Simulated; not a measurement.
Results of a calculation; reference values are marked as such.
Q: The table gives one normalised radial function P(r) = r R(r) (large component) of No10+ in [Rn] 5f6 (r in bohr). Code: a radial shooting solver on a logarithmic mesh with Libxc functionals. Model: Dirac Kohn-Sham, LDA (Slater exchange, Perdew-Wang correlation), spin-unpolarised, spherical densities, finite nucleus; open shells are shared between the two j in proportion to 2j + 1; Fermi nuclear charge, rms radius 5.9 fm (estimated from 0.836 A^(1/3) + 0.57 fm).

r           P
0.001787   0.0001
0.002753   0.0005
0.004207   0.0015
0.006479   0.0050
0.009981   0.0157
0.01525    0.0453
0.02349    0.1211
0.03618    0.2782
0.05529    0.4961
0.08517    0.5693
0.1312     0.0994
0.2005    -0.6951
0.3088    -0.5113
0.4756     0.8877
0.7268     1.3624
1.119      0.5803
1.724      0.0744
2.635      0.0020
4.059      0.0000

Which n and l does it have? It may be an empty orbital.

A: n = 5, l = 2: the number of nodes gives n - l - 1 = 2, the rise at small r points to l (this Dirac orbital starts outside the nucleus as r^gamma with gamma = sqrt((l + 1)^2 - (Z/c)^2) = 2.91; the j = 5/2 orbital of l + 1 starts with the same power, but with a smaller coefficient, and then steepens), and the extent must fit the shell. The curve is that of 5d5/2; the two j differ most near the nucleus, where j = l - 1/2 has the larger amplitude, and in heavy atoms j = l - 1/2 is also the more compact. 5d5/2: eigenvalue -323.12 eV, 2 radial nodes at r = 0.138, 0.367 bohr, <r> = 0.706 bohr, 90 % of the charge inside 1.02 bohr.

Run time: the calculation behind this took 0.17 s of wall time on one thread (processor not recorded).
